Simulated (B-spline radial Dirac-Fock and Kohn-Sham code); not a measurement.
# Core and valence levels of Cm¹⁸⁺

System: curium as Cm¹⁸⁺ in the configuration [Xe] 4f14 5d10; nuclear rms radius 5.8153 fm (A = 247).

Input of the calculation (task.json; shells as n, l, electrons):

```json
{"items": [{
  "Z": 96,
  "q": 18,
  "cfg": [[1, 0, 2], [2, 0, 2], [2, 1, 6], [3, 0, 2], [3, 1, 6], [3, 2, 10], [4, 0, 2], [4, 1, 6], [4, 2, 10], [4, 3, 14], [5, 0, 2], [5, 1, 6], [5, 2, 10]],
  "A": 247,
  "rrms": 5.8153,
  "do": ["binding"]
}]}
```

Launch: `python xray_run.py task.json out`

Level of theory: relaxed Dirac-Fock hole states (ΔSCF) with Breit and QED corrections and a finite nucleus; a radial atomic solver. Electron correlation is not included. Energies are counted from the vacuum level.

All terms are in eV, carry their sign (relaxation lowers the binding energy) and add up to the binding energy; ⟨r⟩ is the mean radius of the orbital in the initial state.

```
subshell  −ε (Koopmans)  relaxation    Breit  self-energy  vacuum polarisation  binding energy  ⟨r⟩ (bohr)
       K       129564.9      -99.95  -557.33      -406.80               108.31        128609.2       0.013
      L1        25088.3      -56.40   -70.83       -68.52                17.72         24910.3       0.053
      L2        24215.5      -62.55  -117.31        -7.50                 2.44         24030.5       0.043
      L3        19471.2      -55.58   -60.51        -6.38                -0.51         19348.3       0.053
      M1         6778.6      -28.63   -14.34       -16.13                 4.18          6723.7       0.138
      M2         6381.1      -30.33   -24.08        -2.20                 0.64          6325.1       0.129
      M3         5264.9      -26.57   -11.62        -1.73                -0.16          5224.8       0.148
      M4         4645.4      -30.39   -10.47         0.97                -0.18          4605.4       0.128
      M5         4426.3      -29.17    -6.96         0.42                -0.16          4390.4       0.133
      N1         2080.6      -10.03    -3.45        -4.39                 1.15          2063.8       0.298
      N2         1897.9      -10.24    -5.87        -0.53                 0.17          1881.4       0.296
      N3         1596.0       -8.44    -2.46        -0.41                -0.05          1584.6       0.332
      N4         1306.3       -8.80    -1.90         0.28                -0.05          1295.9       0.327
      N5         1251.2       -8.28    -1.03         0.15                -0.05          1242.0       0.337
      N6          868.8       -9.26    -0.18         0.26                -0.04           859.6       0.323
      N7          854.1       -8.98     0.21         0.20                -0.04           845.5       0.328
      O1          749.8       -1.85    -0.89        -1.17                 0.31           746.2       0.609
      O2          673.0       -1.77    -1.45        -0.12                 0.04           669.7       0.627
      O3          594.3       -1.33    -0.57        -0.09                -0.02           592.3       0.692
      O4          474.4       -1.17    -0.36         0.08                -0.01           472.9       0.742
      O5          461.6       -1.05    -0.17         0.04                -0.01           460.4       0.763
```

For the deepest level, K (1s), the Breit terms make up -0.433 % of the binding energy, QED -0.232 % and orbital relaxation -0.078 %.

Spin-orbit splittings: 2p 4682.3 eV, 3p 1100.3 eV, 3d 215.0 eV, 4p 296.8 eV, 4d 53.87 eV, 4f 14.11 eV, 5p 77.42 eV, 5d 12.52 eV.

Going to the tabulated ground configuration of the next ion removes an electron from O5 (5d5/2), computed at 460.4 eV. NIST lists 460 ± 3 eV as the ionisation energy of this species (theoretical), -0.41 eV from the computed value, within the stated uncertainty.
